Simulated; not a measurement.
Born–Oppenheimer molecular dynamics of C₂H₅OSi (9 atoms, charge 1, multiplicity 1). It goes on from the last frame of an earlier run, with new velocities.

All numbers below come from UKS PBE0-D4/def2-SVP.

```json
{
 "ensemble": "NVT, Langevin thermostat",
 "time step": "1 fs",
 "steps asked": "150",
 "set temperature": "1500 K",
 "friction": "0.001 /fs",
 "seed": "63008"
}
```

Frames 1 fs apart, positions in Å.

Velocities at 120 fs (Å/ps):

```
C 18.63 -10.15 13.66
C -3.36 -10.69 -1.04
O -15.48 11.59 -14.54
Si -2.36 -4.22 -5.67
H -17.44 0.58 17.17
H 54.22 -6.14 29.70
H 61.07 -10.45 -0.33
H 6.38 14.68 10.56
H 27.71 -34.60 17.39
```

```xyz
9
Properties=species:S:1:pos:R:3 time_fs=120 energy_less_start_eV=0.793 T=1386
C 0.903 1.356 0.902
C 0.005 0.347 0.868
O 0.221 -0.568 -0.153
Si -0.637 -1.850 -0.480
H 1.786 1.369 0.122
H 1.078 2.200 1.753
H -0.869 0.013 1.486
H -1.925 -1.456 -0.004
H 0.024 -3.033 -1.081
9
Properties=species:S:1:pos:R:3 time_fs=121 energy_less_start_eV=0.815 T=1334
C 0.923 1.346 0.916
C 0.001 0.337 0.867
O 0.206 -0.557 -0.167
Si -0.640 -1.854 -0.485
H 1.760 1.368 0.145
H 1.126 2.183 1.772
H -0.805 0.007 1.486
H -1.926 -1.445 0.007
H 0.051 -3.067 -1.064
9
Properties=species:S:1:pos:R:3 time_fs=122 energy_less_start_eV=0.847 T=1320
C 0.943 1.337 0.931
C -0.001 0.327 0.865
O 0.193 -0.545 -0.183
Si -0.642 -1.859 -0.491
H 1.723 1.365 0.174
H 1.162 2.143 1.770
H -0.749 0.005 1.495
H -1.939 -1.441 0.017
H 0.073 -3.095 -1.046
9
Properties=species:S:1:pos:R:3 time_fs=123 energy_less_start_eV=0.866 T=1281
C 0.962 1.329 0.947
C 0.000 0.321 0.861
O 0.180 -0.533 -0.198
Si -0.643 -1.863 -0.498
H 1.688 1.362 0.197
H 1.186 2.085 1.753
H -0.712 0.001 1.523
H -1.960 -1.444 0.026
H 0.088 -3.114 -1.026
9
Properties=species:S:1:pos:R:3 time_fs=124 energy_less_start_eV=0.865 T=1290
C 0.978 1.319 0.965
C 0.005 0.318 0.857
O 0.168 -0.523 -0.215
Si -0.644 -1.868 -0.504
H 1.664 1.359 0.201
H 1.198 2.016 1.733
H -0.695 -0.007 1.573
H -1.987 -1.456 0.034
H 0.096 -3.124 -1.005
9
Properties=species:S:1:pos:R:3 time_fs=125 energy_less_start_eV=0.916 T=1263
C 0.992 1.306 0.983
C 0.014 0.317 0.852
O 0.156 -0.512 -0.231
Si -0.646 -1.873 -0.510
H 1.659 1.357 0.182
H 1.200 1.952 1.726
H -0.690 -0.015 1.633
H -2.014 -1.477 0.040
H 0.099 -3.125 -0.984
9
Properties=species:S:1:pos:R:3 time_fs=126 energy_less_start_eV=0.920 T=1297
C 1.002 1.290 1.000
C 0.025 0.318 0.849
O 0.144 -0.502 -0.247
Si -0.647 -1.878 -0.517
H 1.668 1.358 0.148
H 1.201 1.911 1.751
H -0.685 -0.022 1.692
H -2.039 -1.511 0.040
H 0.096 -3.115 -0.963
9
Properties=species:S:1:pos:R:3 time_fs=127 energy_less_start_eV=0.811 T=1400
C 1.011 1.269 1.013
C 0.037 0.322 0.848
O 0.133 -0.493 -0.264
Si -0.648 -1.882 -0.523
H 1.680 1.359 0.111
H 1.202 1.897 1.811
H -0.672 -0.024 1.739
H -2.057 -1.558 0.035
H 0.091 -3.098 -0.941
9
Properties=species:S:1:pos:R:3 time_fs=128 energy_less_start_eV=0.772 T=1418
C 1.018 1.246 1.023
C 0.049 0.326 0.849
O 0.121 -0.484 -0.280
Si -0.650 -1.886 -0.530
H 1.687 1.362 0.083
H 1.199 1.897 1.891
H -0.648 -0.017 1.764
H -2.067 -1.617 0.024
H 0.084 -3.079 -0.922
9
Properties=species:S:1:pos:R:3 time_fs=129 energy_less_start_eV=0.821 T=1420
C 1.026 1.224 1.031
C 0.062 0.331 0.853
O 0.109 -0.476 -0.296
Si -0.652 -1.890 -0.536
H 1.688 1.364 0.073
H 1.193 1.895 1.969
H -0.613 -0.002 1.765
H -2.069 -1.687 0.010
H 0.077 -3.061 -0.907
9
Properties=species:S:1:pos:R:3 time_fs=130 energy_less_start_eV=0.858 T=1402
C 1.036 1.203 1.038
C 0.074 0.335 0.859
O 0.097 -0.469 -0.312
Si -0.655 -1.893 -0.541
H 1.681 1.367 0.083
H 1.181 1.880 2.031
H -0.570 0.018 1.743
H -2.067 -1.765 -0.009
H 0.075 -3.048 -0.899
9
Properties=species:S:1:pos:R:3 time_fs=131 energy_less_start_eV=0.851 T=1418
C 1.047 1.184 1.046
C 0.086 0.339 0.865
O 0.085 -0.462 -0.329
Si -0.657 -1.895 -0.547
H 1.669 1.372 0.110
H 1.165 1.849 2.068
H -0.527 0.039 1.706
H -2.061 -1.847 -0.033
H 0.078 -3.045 -0.899
```

Of the whole run (150 fs, mean temperature of the second half 1227 K): The mean temperature of the second half is 18 % below the set value. A run of 0.15 ps of so small a system gives no equilibrium averages.

The run took 10 min on 2 threads of Arm Neoverse N1, with other jobs on the host, peak memory 0.21 GiB.
